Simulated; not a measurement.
Species: Es+. Configuration: [Rn] 5f11 7s1 (the NIST ground configuration). Calculated with a radial shooting solver on a logarithmic mesh with Libxc functionals: scalar-relativistic Kohn-Sham, BLYP, spin-polarised, spherical densities, finite nucleus; open shells are filled with parallel spins first (spin-orbit coupling, left out, can overturn this in heavy ions); Fermi nuclear charge, rms radius 5.85 fm (estimated from 0.836 A^(1/3) + 0.57 fm).

Unscreened Slater integrals over Kohn-Sham orbitals (eV). They are taken over the spin-up orbitals.

integral     value
F0(7s,7s)   7.0132
F0(7s,5f)   8.8654
G3(7s,5f)  0.49975
F0(7s,6p)   8.5863
G1(7s,6p)  0.91506
F0(7s,6s)   8.7959
G0(7s,6s)  0.32449
F0(5f,5f)   21.802
F2(5f,5f)   10.646
F4(5f,5f)   6.9048
F6(5f,5f)   5.0549
F0(5f,6p)   17.083
F2(5f,6p)   7.3901
G2(5f,6p)   4.8530
G4(5f,6p)   3.5510
F0(5f,6s)   20.096
G3(5f,6s)   6.2105
F0(6p,6p)   15.069
F2(6p,6p)   8.1877
F0(6p,6s)   16.676
G1(6p,6s)   10.077
F0(6s,6s)   19.187

Derived for the open shells (J is the average intra-shell exchange parameter used in DFT+U). 5f: F4/F2 = 0.649, F6/F2 = 0.475, J = (286 F2 + 195 F4 + 250 F6)/6435 = 0.8788 eV.

Time and hardware: the run behind this took 0.29 s of wall time on one thread (processor not recorded).
